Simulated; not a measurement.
Results of a calculation; reference values are marked as such.
Problem. The mean radii <r> (bohr) of the occupied orbitals of an atom or ion are listed with their occupations. Level of theory: Dirac Kohn-Sham, exchange-only PBE, spin-unpolarised, spherical densities, finite nucleus; Fermi nuclear charge, rms radius of each element as measured or else 0.836 A^(1/3) + 0.57 fm (a radial shooting solver on a logarithmic mesh with Libxc functionals).

orbital  occ.      <r>
1s1/2       2  0.01323
2s1/2       2  0.05470
2p1/2       2  0.04413
2p3/2       4  0.05464
3s1/2       2   0.1425
3p1/2       2   0.1336
3p3/2       4   0.1525
3d3/2       4   0.1313
3d5/2       6   0.1369
4s1/2       2   0.3090
4p1/2       2   0.3068
4p3/2       4   0.3437
4d3/2       4   0.3394
4d5/2       6   0.3503
4f5/2       6   0.3370
4f7/2       8   0.3423
5s1/2       2   0.6353
5p1/2       2   0.6570
5p3/2       4   0.7308
5d3/2       4   0.7979
5d5/2       6   0.8210
6s1/2       2    1.248
6p1/2       2    1.324

Name the element and its charge. Open shells, if any, fill j = l - 1/2 first.

Solution. Z = 94, plutonium, charge +12: Pu12+ in [Hg] 6p2. The 1s radius gives Z: for a bare nucleus <r> = (2 gamma + 1)/(2Z) with gamma = sqrt(1 - (Z/c)^2), 0.01306 bohr for Z = 94, and screening makes it slightly larger (0.01323 here). The occupations add up to 82, and the charge is Z minus that.

Timing: the calculation behind this took 0.22 s of wall time on one thread (processor not recorded).
